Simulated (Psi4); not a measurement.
Psi4 was given this input:
```
memory 2 GB

molecule mol {
-1 1
  O     0.275249   -0.584207   -0.623035
  C     0.094019    0.903338   -0.294032
  C     1.024605   -1.203596    0.342290
  C    -1.279346    1.022850    0.395882
  H    -0.065096    1.311894   -1.335595
  H     1.248775   -2.231603    0.010340
  H     1.982234   -0.682047    0.532920
  H     0.501825   -1.276230    1.317668
  H    -2.141258    0.558954   -0.131568
  H    -1.248100    0.571009    1.396632
  H    -1.516041    2.086133    0.529044
}

set basis sto-3g
set reference rks

energy('b3lyp5')
print_variables()
```

Task: What number of basis functions does B3LYP5/STO-3G run with Psi4 give?

Result: 27

Task: What is the computed total energy (B3LYP5/STO-3G)?

Result: -190.921430 Ha

A gas-phase anion may not be bound at this level; its values then depend on the basis.
